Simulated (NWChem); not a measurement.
```
        SMILES  formula  geometry optimised at
-  -----------  -------  ---------------------
A  [F][Mg][Cl]    MgClF          PBE0/def2-SVP
B   [F][Mg][F]     MgF2          PBE0/def2-SVP
C  [F][Mg][Br]    MgBrF          PBE0/def2-SVP
D     [F][MgH]     MgHF          PBE0/def2-SVP
```

Question: Rank by lowest singlet excitation energy, lowest first, as NWChem gives it at PBE/def2-SVPD, TDA.

Answer: C (4.79 eV), A (5.21 eV), B (5.90 eV), D (6.32 eV)
